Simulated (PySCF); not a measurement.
**From a computed spectrum to the compound**

A species of 5 atoms with charge 1 has these harmonic modes (PBE0, small Gaussian bases with core potentials, PySCF 2.14.0):

```csv
cm⁻¹,km/mol,symmetry
46,9.1,a1
123,7.6,b1
124,0.0,a2
140,2.6,b2
203,2.1,a1
404,42.8,a1
406,145.2,b2
2265,356.8,b2
2270,96.5,a1
```

Problem. Which species is it, and in which structure?

Solution. [Nd(CN)2]+ (singlet in the valence; each metal's 4f electrons, 3 of them, lie in its core potential, out of spins and levels):
```xyz
5

Nd    0.0000    0.0000   -0.4401
C     1.8973    0.0000    0.8724
N     2.8942    0.0000    1.4822
C    -1.8973    0.0000    0.8724
N    -2.8942    0.0000    1.4822
```
Ideal gas at 298.15 K and 1 bar: S = 372.3 J/(mol K), Cp = 85.6 J/(mol K), H − H(0 K) = 20.6 kJ/mol (rigid rotor, harmonic modes, spin degeneracy alone, that of the 4f electrons in the core included; the modes under 60 cm⁻¹ make these uncertain). An lcecp potential fixes the number of 4f electrons, so in runs with it no electron can move into or out of that shell.
 Other answers can fit too; this one was computed.

Time and hardware: the PySCF run behind this (5 atoms in its input) needed 31 s (wall time) on 2 threads of Intel Xeon Platinum 8375C (Ice Lake). The host was shared, so the time is rough.
